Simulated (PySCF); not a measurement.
# Unknown compound

An unknown has the formula C$_{4}$H$_{9}$ClO$_{2}$Si$_{2}$. Its calculated NMR data are:

¹H NMR (500 MHz, computed): δ 9.66 (s, 1H), 7.74 (t, 1H), 5.58 (s, 2H), 5.32 (d, 2H), 3.87 (s, 3H).

¹³C{¹H} NMR (computed): δ 201.3 (CH), 174.7 (CH), 165.7 (C), 53.2 (CH3).

Fast rotation and ring inversion assumed for equivalent nuclei, one conformer, non-relativistic, isolated molecule. Geometry from GFN2-xTB; PBE0/pcSseg-1 with gauge-including orbitals; PySCF.

Chemical shifts δ = σref − σ; ¹H (σref 31.72) and ¹³C (σref 186.93) vs TMS, all at this level.

Which candidate is it?
A. CO[SiH2]/C=C(/C=O)[SiH2]Cl
B. C=C[Si@]1(Cl)OCC[SiH2]O1
C. C=C([SiH2]O[SiH2]Cl)C(C)=O
D. [SiH3]OCOC1=C([SiH2]Cl)C1

Answers

A. 

- Rings plus π bonds: 2 (no ring in the answer).
- 4 carbon signals for 4 carbons: no two carbons are equivalent.
- Carbon types of the structure: 1 × C, 2 × CH, 1 × CH3, leaving 4 H on heteroatoms.
- δC 201.3: aldehyde carbonyl carbon; the double bond to the heteroatom, with no lone-pair donor beside it, deshields it most.
- δC 174.7: β carbon of a C=C–C=O unit; conjugation with the carbonyl draws π density from the β position.
- δC 165.7: α carbon of a C=C–C=O unit.
- δH 9.66: hydrogen on an aldehyde carbonyl carbon; deshielded by the polar, anisotropic C=O bond.
- δH 7.74: hydrogen on a β carbon of a C=C–C=O unit; a vinylic proton, deshielded by the sp2 carbon and the C=C anisotropy.

The others: C=C[Si@]1(Cl)OCC[SiH2]O1 would give 9 signals for carbon-bound and other non-exchanging H, not 5; C=C([SiH2]O[SiH2]Cl)C(C)=O has carbons computed at 216.1, 160.6, 136.3, 35.1, with a different DEPT pattern; [SiH3]OCOC1=C([SiH2]Cl)C1 would give 4 signals for carbon-bound and other non-exchanging H, not 5.

Shifts are as computed. Against solution values, carbons near 30 ppm lie about +3 ppm off and those near 130 ppm about +5 ppm. Of 1211 compounds with measured shifts, 218 miss one by over three times the rms of a fit or turn the order of signals round; such compounds aren't used in these exercises. No couplings were computed; multiplicities are counted from neighbouring protons, with m where these are inequivalent, close in shift, in a saturated or five-membered ring or joined by F or P, and br s for small geminal =CH2 splittings.

Cost: 4 timed runs behind this (PBE0/pcSseg-1 NMR shielding; inputs of 18 atoms) took 51 to 77 s of wall time each, on one thread of Arm Neoverse N1 or Arm Neoverse V1. The hosts were shared with other jobs.
